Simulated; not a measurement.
Computed with frozen-core CCSD(T)/cc-pVTZ // CAM-B3LYP-D3(BJ)/def2-TZVP run with an electronic-structure code. The geometry is that of the parent before the electron was removed.

Input:
```yaml
crystal:
  periodic: [false, false, false]
  atoms:
    - { symbol: B, position_ang: [1.98378, -0.242905, -0.105814] }
    - { symbol: C, position_ang: [0.526458, -0.064777, -0.094959] }
    - { symbol: C, position_ang: [-0.683017, 0.08347, -0.086256] }
    - { symbol: N, position_ang: [-1.983423, 0.242824, -0.076917] }
    - { symbol: H, position_ang: [2.675048, 0.444992, 0.578398] }
    - { symbol: H, position_ang: [2.479017, -1.075744, -0.798859] }
    - { symbol: H, position_ang: [-2.58087, -0.328986, -0.648342] }
    - { symbol: H, position_ang: [-2.416998, 0.941125, 0.501722] }
basis:
  gaussian: { orbitals: cc-pVTZ }
correlation:
  method: ccsd_t
total_charge: 1
magnetization:
  spin_polarized: true
  initial_magnetization: 1
```

Output:

```
WARN dft: RAYON_NUM_THREADS=2 ignored (pool sized by the plan → 2); use --threads N
Functional definition: HF
1007 factors; integrals over basis functions are off by at most 1.2e-3 eV
mean field evaluation 1: about -4262.6721 eV, gradient 3.1e1 eV
mean field evaluation 2: about -4262.6770 eV, gradient 3.1e1 eV
mean field evaluation 4: about -4268.0099 eV, gradient 3.8e0 eV
mean field evaluation 8: about -4268.6031 eV, gradient 4.7e-1 eV
mean field evaluation 16: about -4268.6099 eV, gradient 7.7e-3 eV
mean field evaluation 32: about -4269.3249 eV, gradient 7.0e-2 eV
mean field evaluation 64: about -4268.6099 eV, gradient 1.8e-6 eV
mean field evaluation 96: about -4268.6054 eV, gradient 3.1e-1 eV
mean field evaluation 128: about -4264.5445 eV, gradient 2.5e-2 eV
mean field evaluation 160: about -4262.2342 eV, gradient 1.9e1 eV
mean field evaluation 192: about -4264.5076 eV, gradient 2.1e-1 eV
mean field evaluation 224: about -4269.3251 eV, gradient 1.6e-2 eV
mean field -4269.32516557 eV, -156.8948059820 hartree, gradient 5.4e-6 eV, S^2 0.874018; 6 other end points of the search recorded, 0 dependent functions left out
determinant -4269.32516557 eV, -156.8948059820 hartree, with singles and doubles -4285.53994317 eV, -157.4906880681 hartree
determinant -4268.60993324 eV, -156.8685216789 hartree, with singles and doubles -4284.71698849 eV, -157.4604450416 hartree
4 core orbitals not correlated
reference -4269.32516557 eV, -156.8948059820 hartree; 10, 9 occupied and 162, 163 virtual orbitals, 1007 factors
second order -14.88324765 eV of doubles, -0.00000000 eV of singles
cycle   1  -15.97934523 eV  change    -1.3e0 eV  update   2.5e-2
cycle   2  -16.02134784 eV  change   -4.2e-2 eV  update   5.5e-3
cycle   3  -16.01865098 eV  change    2.7e-3 eV  update   2.5e-3
cycle   4  -16.02175372 eV  change   -3.1e-3 eV  update   1.1e-3
cycle   5  -16.02264581 eV  change   -8.9e-4 eV  update   6.1e-4
cycle   6  -16.02311151 eV  change   -4.7e-4 eV  update   2.3e-4
cycle   7  -16.02337468 eV  change   -2.6e-4 eV  update   1.0e-4
cycle   8  -16.02343152 eV  change   -5.7e-5 eV  update   4.6e-5
cycle   9  -16.02341430 eV  change    1.7e-5 eV  update   2.4e-5
cycle  10  -16.02340823 eV  change    6.1e-6 eV  update   1.2e-5
perturbative correction -0.71219977 eV, -0.0261728589 hartree
Total energy: -4286.06077357 eV, -157.5098282324 hartree
```

Cost: about 6 core-minutes (a rough figure).
